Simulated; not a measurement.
Isoelectronic series with 30 electrons, all held in the configuration [Ar] 3d10 4s2, which need not be the ground one along the series. Calculated with a radial shooting solver on a logarithmic mesh with Libxc functionals: scalar-relativistic Kohn-Sham, r2SCAN, spin-polarised, spherical densities, finite nucleus; meta-GGA in the generalised Kohn-Sham scheme; Fermi nuclear charge, rms radius of each element as measured or else 0.836 A^(1/3) + 0.57 fm. Total energies (hartree) and mean radii <r> (bohr):

| ion | E (hartree) | 4s | 3d |
|---|---|---|---|
| Fm70+ | -30117.8012 | 0.2516 | 0.1208 |
| Lr73+ | -32369.2024 | 0.2402 | 0.1164 |
| Sg76+ | -34744.2774 | 0.2295 | 0.1123 |
| Mt79+ | -37251.0914 | 0.2193 | 0.1085 |
| Cn82+ | -39900.5985 | 0.2096 | 0.1049 |
| Mc85+ | -42705.8324 | 0.2003 | 0.1015 |
| Og88+ | -45680.8913 | 0.1914 | 0.09830 |

Cost: 7 timed runs behind this took 0.2 to 0.23 s of wall time each (median 0.22 s), on one thread (processor not recorded).
